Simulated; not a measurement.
Ideal-gas functions of CH$_{4}$AlIn, SMILES `[CH2]1[AlH][InH]1` at 298.15 K and 1 bar, from a frequency run at PBE0-D4/def2-TZVP.

Molar mass 157.84 g/mol, point group C1 (symmetry number 1), electronic degeneracy 1, moments of inertia 39.598, 182.606, 219.279 u Å². Harmonic wavenumbers (cm⁻¹, unscaled): 194, 259, 313, 361, 404, 471, 521, 641, 732, 769, 1371, 1757, 1923, 3010, 3123.

Use S(trans) = R[1.5 ln M + 2.5 ln T − 1.1517]; rotational temperatures θ = 24.2544 K / I; S(rot) = R[ln(√π/σ · √(T³/θAθBθC)) + 1.5]; for each mode x = 1.438777 ν̃/T, S = R[x/(eˣ − 1) − ln(1 − e⁻ˣ)] and H = RT x/(eˣ − 1); 1 cm⁻¹ = 0.0119627 kJ/mol; R = 8.31446 J/(mol·K).

Problem. By hand: the entropy, in J/(mol·K).

Solution. Translation 172.0. Rotation: θ = 0.6125, 0.1328, 0.1106 K, giving 107.9. Vibration, mode by mode: 9.16, 6.98, 5.63, 4.68, 3.97, 3.07, 2.54, 1.61, 1.13, 0.98, 0.08, 0.02, 0.01, 0.00, 0.00, in all 39.9. Electronic 0.0. Sum 319.8 J/(mol·K).

Problem. By hand: H − E and G − E in kJ/mol, counted from the electronic energy.

Solution. Zero-point energy ½ × 15849 × 0.0119627 = 94.8; thermal vibration 7.6; translation, rotation and pV give 4 RT = 9.9. H − E = 112.3 kJ/mol, and G − E = 112.3 − 298.15 × 319.8/1000 = 17.0 kJ/mol.

Vibration gives 12 % of the entropy. The sum counts one conformer and one mirror image; others add a mixing term.

Wall times of runs on this molecule (7 atoms): PBE0-D4/def2-TZVP relaxation, 48 s; PBE0-D4/def2-TZVP vibrational analysis, 1.8 min. They ran on 2 threads of Arm Neoverse V1. The hosts were shared, so the times are rough. The program was a development build.
